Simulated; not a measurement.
Values are calculated unless marked as measured or tabulated.
Question: Ionisation of neutral radium, [Rn] 7s2, to Ra+, [Rn] 7s1, under several functionals. Scalar-relativistic Kohn-Sham, spin-polarised, spherical densities, finite nucleus; open shells are filled with parallel spins first (spin-orbit coupling, left out, can overturn this in heavy ions); a radial shooting solver on a logarithmic mesh with Libxc functionals. Known Delta-SCF values: PBE 5.290 eV. What does TASK exchange with Perdew-Wang LDA correlation give, and what is its highest occupied eigenvalue?

Answer: 4.510 eV by Delta-SCF; the 7s eigenvalue is -3.393 eV. NIST: 5.278 eV (measured).

Timing: 16 timed runs behind this needed 0.27 to 0.42 s of wall time each (median 0.31 s), on one thread (processor not recorded).
